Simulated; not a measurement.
The numbers below are computed, except where a source is named.
All-electron atom: Md in [Rn] 5f13 7s2. Level of theory: Dirac Kohn-Sham, PBE, spin-unpolarised, spherical densities, finite nucleus; open shells are shared between the two j in proportion to 2j + 1; Fermi nuclear charge, rms radius 5.89 fm (estimated from 0.836 A^(1/3) + 0.57 fm) (a radial shooting solver on a logarithmic mesh with Libxc functionals).

Unscreened Slater integrals over Kohn-Sham orbitals (cm^-1). Large and small components are both included.

integral          value
F0(7s1/2,7s1/2)   52069
F0(7s1/2,5f7/2)   66840
G3(7s1/2,5f7/2)  3300.6
F0(7s1/2,5f5/2)   67045
G3(7s1/2,5f5/2)  2955.0
F0(7s1/2,6p3/2)   64753
G1(7s1/2,6p3/2)  7848.6
F0(5f7/2,5f7/2)  181210
F2(5f7/2,5f7/2)   88029
F4(5f7/2,5f7/2)   57036
F6(5f7/2,5f7/2)   41748
F0(5f7/2,5f5/2)  184870
F2(5f7/2,5f5/2)   90047
F4(5f7/2,5f5/2)   58423
G2(5f7/2,5f5/2)   89879
G4(5f7/2,5f5/2)   58338
G6(5f7/2,5f5/2)   42735
F0(5f7/2,6p3/2)  135930
F2(5f7/2,6p3/2)   56438
G2(5f7/2,6p3/2)   35427
G4(5f7/2,6p3/2)   26004
F0(5f5/2,5f5/2)  188710
F2(5f5/2,5f5/2)   92270
F4(5f5/2,5f5/2)   59974
F0(5f5/2,6p3/2)  137420
F2(5f5/2,6p3/2)   55851
G2(5f5/2,6p3/2)   33529
G4(5f5/2,6p3/2)   24856
F0(6p3/2,6p3/2)  118180
F2(6p3/2,6p3/2)   64012

The run behind this took 0.25 s of wall time on one thread (processor not recorded).
